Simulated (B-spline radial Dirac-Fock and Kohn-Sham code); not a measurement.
Auger decay of the 3s hole in Cm⁴⁺

System: the Cm⁴⁺ ion in the configuration [Rn] 5f6, inside a Watson sphere of charge -4 and radius 1.8 Å (a model of the Madelung potential; inside it an electron's potential energy is raised by 32.0 eV).

Input of the calculation (task.json; shells as n, l, electrons):

```json
{"items": [{
  "Z": 96,
  "q": 4,
  "cfg": [[1, 0, 2], [2, 0, 2], [2, 1, 6], [3, 0, 2], [3, 1, 6], [3, 2, 10], [4, 0, 2], [4, 1, 6], [4, 2, 10], [4, 3, 14], [5, 0, 2], [5, 1, 6], [5, 2, 10], [5, 3, 6], [6, 0, 2], [6, 1, 6]],
  "A": 247,
  "rrms": 5.8153,
  "watson": [-4, 1.8],
  "do": ["binding", "quiet", "decay"],
  "holes": ["K", "L1", "L2", "L3", "M1", "M2", "M3", "M4", "M5", "N1", "N2", "N3", "N4", "N5", "N6", "N7"]
}]}
```

Launch: `python xray_run.py task.json out`

Method: a relativistic independent-particle model: LDA orbitals of the hole state, radiative multipoles to third order, Auger rates from the Coulomb interaction with a continuum orbital, Dirac-Fock energies. Computed with a radial B-spline solver. Kinetic energies are configuration averages from the vacuum level; the two-hole energies are estimated from single-hole states.

```tsv
transition	kinetic energy (eV)	width (meV)	share (%)
M1-M2O2	35.46	354	1.8
M1-M2O3	109.9	399	2.0
M1-M3N3	216.0	720	3.6
M1-M2O4	224.9	230	1.2
M1-M2O5	236.5	294	1.5
M1-M4N1	350.6	544	2.7
M1-M3N5	557.8	519	2.6
M1-M5N1	565.9	734	3.7
M1-M4N3	833.5	211	1.1
M1-M3N6	938.1	4290	21.6
M1-M3N7	953.6	5130	25.8
M1-M5N3	1049.1	253	1.3
M1-M3O1	1059.2	236	1.2
M1-M4N4	1123.1	185	0.9
M1-M3O2	1134.9	245	1.2
M1-M4N5	1176.0	219	1.1
M1-M5N4	1336.2	255	1.3
M1-M5N5	1392.6	338	1.7
M1-M3O7	1460.1	187	0.9
M1-M4N6	1559.9	207	1.0
M1-M4N7	1572.3	198	1.0
M1-M5N6	1772.5	254	1.3
M1-M5N7	1789.0	372	1.9
M1-N1N5	3721.3	208	1.0
```

Coster-Kronig rates are the weakest part of this model and often come out 1.5 to 2.5 times too large. The listed channels hold 83 % of the non-radiative rate. Summed by principal shells, of 19.9 eV in all: MMN 74.1 %, MMO 15.2 %, MNN 6.5 %, MMP 1.9 %, MNO 1.9 %, MNP 0.2 %.
